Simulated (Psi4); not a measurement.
C$_{4}$H$_{10}$N (SMILES CC(C)(C)[NH]), doublet, at a GFN2-xTB geometry. Base run: CAM-B3LYP/3-21G (Psi4).

Geometry (Å):
```xyz
15

C      0.1902     1.2102    -0.9030
C      0.0324     0.0421     0.0815
C      0.5255    -1.2642    -0.6154
C     -1.4463    -0.1640     0.4549
N      0.7739     0.1569     1.2625
H     -0.4018     1.0401    -1.7992
H     -0.1457     2.1342    -0.4354
H      1.2330     1.3292    -1.1936
H      0.4315    -2.0998     0.0712
H     -0.0801    -1.4439    -1.4995
H      1.5683    -1.1596    -0.9039
H     -1.5280    -0.9585     1.1902
H     -1.8420     0.7497     0.8909
H     -2.0291    -0.4209    -0.4256
H      1.5664     0.7863     1.1598
```
Charge 0, spin multiplicity 2.
Orbitals are unrestricted.
All else is at Psi4's defaults (density fitting, Cartesian functions).
Base energy -211.83977 Eh.

Each row names what was changed in the base input (with any setting that the change needs).

```json
[
 {"change": "base", "ΔE vs base (mEh)": "0.000", "SCF cycles": "9", "grid points": "315931", "basis functions": "65", "outcome": "converged"},
 {"change": "cholesky_tolerance = 1e-6 (with scf_type cd)", "ΔE vs base (mEh)": "-", "SCF cycles": "-", "grid points": "-", "basis functions": "-", "outcome": "input refused"},
 {"change": "dft_radial_scheme = multiexp", "ΔE vs base (mEh)": "0.000", "SCF cycles": "9", "grid points": "335792", "basis functions": "65", "outcome": "converged"},
 {"change": "guess = sap", "ΔE vs base (mEh)": "0.000", "SCF cycles": "13", "grid points": "315931", "basis functions": "65", "outcome": "converged"},
 {"change": "guess = sapgau", "ΔE vs base (mEh)": "0.000", "SCF cycles": "11", "grid points": "315931", "basis functions": "65", "outcome": "converged"},
 {"change": "guess = gwh", "ΔE vs base (mEh)": "0.000", "SCF cycles": "12", "grid points": "315931", "basis functions": "65", "outcome": "converged"},
 {"change": "e_convergence = 1e-10", "ΔE vs base (mEh)": "0.000", "SCF cycles": "14", "grid points": "315931", "basis functions": "65", "outcome": "converged"},
 {"change": "dft_radial_points = 99", "ΔE vs base (mEh)": "0.000", "SCF cycles": "9", "grid points": "414984", "basis functions": "65", "outcome": "converged"},
 {"change": "dft_pruning_scheme = treutler", "ΔE vs base (mEh)": "-0.005", "SCF cycles": "9", "grid points": "171341", "basis functions": "65", "outcome": "converged"},
 {"change": "soscf = true", "ΔE vs base (mEh)": "0.000", "SCF cycles": "6", "grid points": "315931", "basis functions": "65", "outcome": "converged"},
 {"change": "scf_type = mem_df", "ΔE vs base (mEh)": "0.000", "SCF cycles": "9", "grid points": "315931", "basis functions": "65", "outcome": "converged"},
 {"change": "dft_spherical_points = 110", "ΔE vs base (mEh)": "-0.039", "SCF cycles": "9", "grid points": "115299", "basis functions": "65", "outcome": "converged"},
 {"change": "dft_spherical_points = 194", "ΔE vs base (mEh)": "0.004", "SCF cycles": "9", "grid points": "203165", "basis functions": "65", "outcome": "converged"}
]
```

Open shells are given as the SCF converged; they aren't shown to be the lowest states, and a large step between rows can be another state.

- cholesky_tolerance = 1e-6 (with scf_type cd): ended with `psi4.driver.p4util.exceptions.ValidationError: SCF: SCF_TYPE (CD) not supported for range-separated functionals, plese use SCF_TYPE = 'DF' to automatically select the correct JK build.`
